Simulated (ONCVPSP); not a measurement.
Pm (Z = 61) ONCV: all-electron and pseudo phase curves

* Element: Pm
* Generator: ONCVPSP 4.0.1
* Type: optimised norm-conserving Vanderbilt (ONCV)
* Functional: PW91
* Relativity: scalar-relativistic
* Frozen core: [Kr] 4d10
* Valence charge: 15
* Reference configuration: 4f5 5s2 5p6 6s1.75 (charge +0.25)
* Partial waves: 5s+6s: rc 2.70 bohr, ncon 4, nbas 7, qcut 4.1 1/bohr, 2 projectors; 5p: rc 2.35 bohr, ncon 5, nbas 9, qcut 5.8 1/bohr, 2 projectors, debl 2.4 Ha; d scattering state at 0.06 Ha: rc 2.20 bohr, ncon 3, nbas 8, qcut 4.5 1/bohr, 1 projector; 4f: rc 0.90 bohr, ncon 4, nbas 9, qcut 20 1/bohr, 3 projectors, debl 1.4 Ha
* Local potential: polynomial inside 0.65 bohr (lpopt 3, dvloc0 2 Ha)
* Core correction: Teter function, fcfact 3.25, rcfact 1

In the d channel the program set the typed energies aside and used 0.050 Ha.

The phase is arctan(r·R′/R) of the radial function R(r), unwrapped; energies in Ha, scanned from -3 to 5 Ha. A pole is an energy at which the radial function vanishes at the test radius. The pseudo phase is shifted by a multiple of π to meet the all-electron one at the reference energy, and phase errors are pseudo minus all-electron; the curves can meet again beyond the range given. Levels narrower than the energy grid can be missing from the lists of poles.

| channel | radius (bohr) | reference energy (Ha) | poles, all-electron | poles, pseudo | unbroken range about the reference energy with phases within 0.05 rad | phase error 1 Ha above the reference energy (rad) |
| --- | --- | --- | --- | --- | --- | --- |
| s | 2.73 | -0.17 | -1.52, 1.85 | -1.52, 1.61, 2.71 | below 1.7 | -0.006 |
| p | 2.38 | -0.89 | -0.50, 4.11 | -0.50, 4.07 | the whole range | -0.000 |
| d | 2.23 | 0.05 | 1.18 | -1.65, 1.18 | -1.6 to 2.9 | +0.001 |
| f | 0.92 | -0.13 | 3.34 | 3.34 | the whole range | -0.000 |

Note: ghosts flagged at negative energy: s at -415.0 eV, p at -174.9 eV, d at -45.2 eV; GHOST(+) flagged for s at 56.1 eV. A true bound ghost makes a file unfit for plane-wave use.

Phases in the s channel:

| E (Ha) | all-electron | pseudo |
| --- | --- | --- |
| -2.98 | 1.361 | 1.361 |
| -2.54 | 1.325 | 1.325 |
| -2.10 | 1.246 | 1.245 |
| -1.66 | -0.721 | -0.721 |
| -1.22 | -1.794 | -1.794 |
| -0.78 | -1.963 | -1.963 |
| -0.34 | -2.327 | -2.327 |
| 0.10 | -3.580 | -3.582 |
| 0.54 | -4.341 | -4.345 |
| 0.98 | -4.552 | -4.560 |
| 1.42 | -4.650 | -4.670 |
| 1.86 | -4.714 | -4.802 |
| 2.30 | -4.770 | -7.710 |
| 2.74 | -4.836 | -7.859 |
| 3.18 | -4.947 | -7.923 |
| 3.62 | -5.284 | -7.993 |
| 4.06 | -6.938 | -8.120 |
| 4.50 | -7.551 | -8.575 |
| 4.94 | -7.693 | -10.290 |

Timing: the ONCVPSP run behind this took 12 s on one thread (processor not recorded).
